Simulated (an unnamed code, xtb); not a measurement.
## Two conformers of C4H11Sb

Structure I: `C[CH2][Sb]([CH3])[CH3]`, a singlet. Structure II: `C[CH2][Sb]([CH3])[CH3]`, a singlet. Both are isolated molecules in the gas phase, relaxed with r2SCAN-D4/def2-SVP.

I (Å):

```yaml
atoms:
  - { symbol: C, position_ang: [-1.6218, -0.9024, 0.6090] }
  - { symbol: C, position_ang: [-0.3091, -0.1344, 0.5817] }
  - { symbol: C, position_ang: [-1.3924, 1.5648, -1.9489] }
  - { symbol: C, position_ang: [-0.1335, -1.3259, -2.4403] }
  - { symbol: Sb, position_ang: [0.4304, 0.5027, -1.3920] }
  - { symbol: H, position_ang: [-2.4468, -0.3297, 0.1549] }
  - { symbol: H, position_ang: [-1.5486, -1.8599, 0.0691] }
  - { symbol: H, position_ang: [-1.9253, -1.1378, 1.6444] }
  - { symbol: H, position_ang: [-0.3771, 0.7948, 1.1742] }
  - { symbol: H, position_ang: [0.5069, -0.7258, 1.0314] }
  - { symbol: H, position_ang: [-1.5048, 2.4638, -1.3241] }
  - { symbol: H, position_ang: [-2.2750, 0.9202, -1.8240] }
  - { symbol: H, position_ang: [-1.3231, 1.8781, -3.0014] }
  - { symbol: H, position_ang: [0.4685, -2.1703, -2.0716] }
  - { symbol: H, position_ang: [-1.2010, -1.5454, -2.2918] }
  - { symbol: H, position_ang: [0.0629, -1.2010, -3.5156] }
```

II (Å):

```xyz
16

C    -2.5860    0.5600   -1.7215
C    -1.2588    1.2258   -1.3821
C     0.5874   -1.0518   -2.6439
C     1.8775    1.7066   -1.7107
Sb    0.2293    1.0727   -2.9907
H    -3.0507    1.0055   -2.6167
H    -2.4641   -0.5183   -1.9181
H    -3.3118    0.6570   -0.8956
H    -0.7988    0.7771   -0.4849
H    -1.3949    2.3011   -1.1748
H     0.6726   -1.2467   -1.5638
H     1.5197   -1.3563   -3.1428
H    -0.2388   -1.6482   -3.0588
H     1.8465    1.1571   -0.7576
H     1.8010    2.7860   -1.5113
H     2.8372    1.5110   -2.2120
```

Q: Estimate E(II) − E(I) at the level CCSD(T)/def2-SVP + ΔMP2/def2-TZVPP.

A: Too close to call at this level: CCSD(T)/def2-SVP + ΔMP2/def2-TZVPP gives E(II) − E(I) = −1.11 kJ/mol.

The same difference at several levels:

```
                             level            geometry  E(II) − E(I) (kJ/mol)  departure from the last row (kJ/mol)  job, with rough time for the two
                r2SCAN-D4/def2-SVP  r2SCAN-D4/def2-SVP                   −0.53                                 +0.58             optimisation, 1.7 min
                       HF/def2-SVP  r2SCAN-D4/def2-SVP                   −2.96                                 −1.85           part of the CCSD(T) run
                      MP2/def2-SVP  r2SCAN-D4/def2-SVP                   −0.99                                 +0.12           part of the CCSD(T) run
                  CCSD(T)/def2-SVP  r2SCAN-D4/def2-SVP                   −1.12                                 −0.01                      single point
CCSD(T)/def2-SVP + ΔMP2/def2-TZVPP  r2SCAN-D4/def2-SVP                   −1.11                                                   single point, 1.9 min
```

The largest departure from CCSD(T)/def2-SVP + ΔMP2/def2-TZVPP is that of HF/def2-SVP, 1.85 kJ/mol. Levels run at GFN2-xTB geometries aren't shown. The last row adds to CCSD(T) the change of the MP2 difference between the two basis sets, here +0.01 kJ/mol.

With harmonic frequencies from r2SCAN-D4/def2-SVP (ideal gas, rigid rotor, one conformer each, 298.15 K, 1 atm): on the last row, ΔE + ΔZPE = −1.34 kJ/mol. A mode under 50 cm⁻¹ makes harmonic enthalpies and free energies unreliable, so none is given.

The correlated steps freeze 8 core orbitals; the filled d shell of Sb is correlated, in a basis made for valence electrons. Atoms past krypton carry core potentials in the def2 sets and no spin–orbit term is included. Run with the unnamed code; the last row on 2 threads of Arm Neoverse V2 on a shared host.

Timing: inputs of 16 atoms, on 2 threads of Arm Neoverse V2. The machines were shared with other jobs. The unnamed code was a development build.
